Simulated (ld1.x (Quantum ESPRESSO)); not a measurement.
Results of a calculation; reference values are marked as such.
**Hardness and transferability of assorted potentials**

Generated with ld1.x 7.5 (TM, RRKJ, ultrasoft, PAW), atompaw 4.2 or ONCVPSP 4.0.1. The cutoff is in Ry: for ld1.x and atompaw files where the sum of valence levels is converged to 10 mRy in a Bessel basis, for ONCV files where the hardest occupied wave has 1 mHa per electron of residual kinetic energy. The error is the largest all-electron minus pseudo excitation energy over each file’s own four to seven test configurations (ionisations up to +4, promotions, holes and added fractions of an electron), all of which were solved. The labels leave out finer settings (local radius, basis sizes, second energies), which also bear on the numbers. Spin-polarised tests are not counted. The rows are a selection from randomly drawn settings: files with unsolved tests, undetermined cutoffs or missed reference levels are left out.

A true bound ghost makes a file unfit for plane-wave use even where its test errors are small: the radial tests pick states by their node count and pass the ghost by.

| element | potential | cutoff (Ry) | largest error (meV) | bound ghosts |
| --- | --- | --- | --- | --- |
| B | PAW, PBEsol, scalar-relativistic, rc 1.30/4.15/4.40 (spd), local smoothed, core correction yes, reference 2s2 2p1 | 15 | +26 | none |
| Al | RRKJ, PBE, non-relativistic, rc 2.20/1.85 (sp), local s, core correction yes, reference 3s2 3p1 | 10 | +11 | none |
| S | TM, LDA (PZ), non-relativistic, rc 1.00/1.50 (sp), local s, core correction yes, reference 3s1.5 3p4.5 | 80 | +303 | none |
| Ca | TM, BP86, scalar-relativistic, rc 2.35/1.40/2.50 (spd), local smoothed, core correction yes, reference 3p6 3d0 4s2 4p0 | 45 | -10 | s |
| As | TM, PBEsol, scalar-relativistic, rc 1.30/1.90 (sp), local smoothed, core correction yes, reference 4s2 4p3 | 45 | -325 | none |

(1) Fill in the row for Nb: TM, PBE, scalar-relativistic, rc 2.60/3.35/2.05 (spd), local s, core correction no, reference 4d4 5s1 5p0.

(2) Fill in the row for Es: TM semilocal, LDA (PZ), scalar-relativistic, rc 3.00/3.90/4.15/1.35 (spdf), local d, core correction no, reference 5f11 6d0 7s2 7p0.

## Answers

(1) cutoff 35 Ry, largest error +59 meV, bound ghosts: none.

(2) cutoff 160 Ry, largest error -2349 meV, bound ghosts: none.

Run times: 7 timed runs behind this took 0.82 to 3 s of wall time each (median 1.3 s), on one thread (processor not recorded).
